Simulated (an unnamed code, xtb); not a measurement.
Relative energy of two isomers of C4H4BrF3

We compare X, `C/C(Br)=C/C(F)(F)F`, a singlet, with Y, `C/C(=C\Br)C(F)(F)F`, a singlet. Both are isolated molecules in the gas phase, relaxed with B3LYP-D3(BJ)/def2-SVP.

X (Å):

```xyz
12

C    -0.2392    0.5451   -1.3411
C     0.6375   -0.2947   -0.4673
C     0.6814   -1.6310   -0.5007
C     1.5352   -2.5336    0.3446
Br    1.7215    0.7152    0.7352
F     1.2949   -3.8161    0.0161
F     1.2833   -2.4035    1.6578
F     2.8493   -2.3158    0.1693
H    -0.8412   -0.0883   -2.0092
H    -0.9144    1.1642   -0.7296
H     0.3686    1.2325   -1.9506
H     0.0371   -2.1550   -1.2110
```

Y (Å):

```yaml
atoms:
  - { symbol: C, position_ang: [-0.7091, 0.7742, -0.9259] }
  - { symbol: C, position_ang: [-1.8788, 0.2492, -0.1502] }
  - { symbol: C, position_ang: [-3.1564, 0.6313, -0.2532] }
  - { symbol: C, position_ang: [-1.5448, -0.8313, 0.8521] }
  - { symbol: Br, position_ang: [-3.7842, 1.9599, -1.4389] }
  - { symbol: F, position_ang: [-2.6109, -1.2800, 1.5304] }
  - { symbol: F, position_ang: [-0.9813, -1.8912, 0.2405] }
  - { symbol: F, position_ang: [-0.6515, -0.3836, 1.7558] }
  - { symbol: H, position_ang: [-1.0201, 1.5521, -1.6332] }
  - { symbol: H, position_ang: [0.0441, 1.1932, -0.2398] }
  - { symbol: H, position_ang: [-0.2242, -0.0439, -1.4820] }
  - { symbol: H, position_ang: [-3.9484, 0.1941, 0.3535] }
```

Quicker runs give these differences E(Y) − E(X): GFN2-xTB −1.49 kcal/mol; HF/STO-3G −1.87 kcal/mol (at GFN2-xTB geometries); r2SCAN-D4/def2-SVP −2.75 kcal/mol (at GFN2-xTB geometries).

Problem. Estimate E(Y) − E(X) at the level CCSD(T)/def2-SVP + ΔMP2/def2-TZVPP.

Solution. Calculated at CCSD(T)/def2-SVP + ΔMP2/def2-TZVPP: E(Y) − E(X) = −1.90 kcal/mol, so structure Y lies lower.

How the difference moves with the method:

```json
{"level": "GFN2-xTB", "geometry": "GFN2-xTB", "E(Y) − E(X) (kcal/mol)": "−1.49", "departure from the last row (kcal/mol)": "+0.41", "job, with rough time for the two": "optimisation"}
{"level": "HF/STO-3G", "geometry": "GFN2-xTB", "E(Y) − E(X) (kcal/mol)": "−1.87", "departure from the last row (kcal/mol)": "+0.04", "job, with rough time for the two": "single point, 0.52 s"}
{"level": "r2SCAN-D4/def2-SVP", "geometry": "GFN2-xTB", "E(Y) − E(X) (kcal/mol)": "−2.75", "departure from the last row (kcal/mol)": "−0.84", "job, with rough time for the two": "single point, 4.6 s"}
{"level": "B3LYP-D3(BJ)/def2-SVP", "geometry": "B3LYP-D3(BJ)/def2-SVP", "E(Y) − E(X) (kcal/mol)": "−2.65", "departure from the last row (kcal/mol)": "−0.74", "job, with rough time for the two": "optimisation, 33 s"}
{"level": "HF/def2-SVP", "geometry": "B3LYP-D3(BJ)/def2-SVP", "E(Y) − E(X) (kcal/mol)": "−2.59", "departure from the last row (kcal/mol)": "−0.68", "job, with rough time for the two": "part of the CCSD(T) run"}
{"level": "MP2/def2-SVP", "geometry": "B3LYP-D3(BJ)/def2-SVP", "E(Y) − E(X) (kcal/mol)": "−2.64", "departure from the last row (kcal/mol)": "−0.74", "job, with rough time for the two": "part of the CCSD(T) run"}
{"level": "CCSD(T)/def2-SVP", "geometry": "B3LYP-D3(BJ)/def2-SVP", "E(Y) − E(X) (kcal/mol)": "−2.75", "departure from the last row (kcal/mol)": "−0.85", "job, with rough time for the two": "single point"}
{"level": "CCSD(T)/def2-SVP + ΔMP2/def2-TZVPP", "geometry": "B3LYP-D3(BJ)/def2-SVP", "E(Y) − E(X) (kcal/mol)": "−1.90", "departure from the last row (kcal/mol)": "", "job, with rough time for the two": "single point, 2.6 min"}
```

As drawn, both hold the same kinds of bond in the same numbers.

The levels shown agree on the order. The largest departure from CCSD(T)/def2-SVP + ΔMP2/def2-TZVPP is that of CCSD(T)/def2-SVP, 0.85 kcal/mol. The last row adds to CCSD(T) the change of the MP2 difference between the two basis sets, here +0.85 kcal/mol.

With thermal terms from frequencies at re-optimised GFN2-xTB minima (ideal gas, soft modes damped towards free rotors, one conformer each, 298.15 K, 1 atm): the zero-point term adds +0.10 kcal/mol; ΔH is −1.77 and ΔG −1.95 kcal/mol.

The correlated steps freeze 16 core orbitals; the filled d shell of Br is correlated, in a basis made for valence electrons. Codes used: unnamed code, xtb 6.7.1; the last row on 4 threads of Arm Neoverse V1 on a shared host.

Wall time of the runs with 12 atoms in the input: unnamed code (10 runs), 0.26 to 66 s each. They ran on 4 threads of Arm Neoverse V1. Each time covers all that its run computed. The machines were shared with other jobs. The unnamed code was a development build.
